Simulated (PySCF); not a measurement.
Molecule: `C(#C[SiH3])[SiH3]`, C2H6Si2.

Bonds (- single, = double, # triple, : aromatic): Si1-C2, C2#C3, C3-Si4. Si1 carries H5, H6, H7; Si4 carries H8, H9, H10.

Frames of a GFN2-xTB Langevin trajectory at 200 K; GIAO PBE0/pcSseg-1 shieldings in PySCF 2.14, gas phase, non-relativistic; equivalent atoms averaged within each frame.

Referencing at the same level of theory: TMS for $^{29}$Si (σref 349.16), $^{13}$C (σref 186.93), $^{1}$H (σref 31.72). The references are static minima.

Problem. How do the shifts (ppm) fluctuate along the trajectory?

Solution. 
```csv
time (fs),Si1/Si4,C2/C3,H5/H6/H7/H8/H9/H10
optimised geometry,-99.6,114.4,4.23
250,-101.5,116.8,4.23
425,-100.4,121.9,4.34
625,-97.6,112.5,4.55
800,-102.2,112.0,4.01
1000,-101.5,120.7,4.41
mean of frames,-100.6,116.8,4.31
standard deviation,1.8,4.5,0.20
```

5 frames give an uncertainty of the mean of about the standard deviation over 2.2 at best, since frames this close in time may not be independent; classical motion lacks zero-point vibration, and the reference would need the same averaging.

Timing: 6 timed runs behind this (PBE0/pcSseg-1 NMR shielding; inputs of 10 atoms) took 5.5 to 7.2 s of wall time each (median 5.9 s), on one thread of Intel Xeon Platinum 8488C (where recorded). Some hosts were shared, so the times are rough.
